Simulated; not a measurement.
The numbers below are computed, except where a source is named.
Lr+, 102 electrons, occupied as [Rn] 5f14 7s2 (the NIST ground configuration). Code: a radial shooting solver on a logarithmic mesh with Libxc functionals. Model: non-relativistic Kohn-Sham, LDA (Slater exchange, Perdew-Wang correlation), spin-polarised, spherical densities, point nucleus; relativity is left out, which matters for an element this heavy.

X-ray form factor f0, the Fourier transform of the density (f0(0) = 102):

sin(theta)/lambda (1/angstrom),f0 (electrons)
0.05,100.595
0.1,97.108
0.15,92.730
0.2,88.040
0.25,83.219
0.3,78.422
0.4,69.525
0.5,61.993
0.6,55.728
0.8,46.074
1,39.234
1.25,33.081
1.5,28.140
2,20.137

The calculation behind this took 0.34 s of wall time on one thread (processor not recorded).
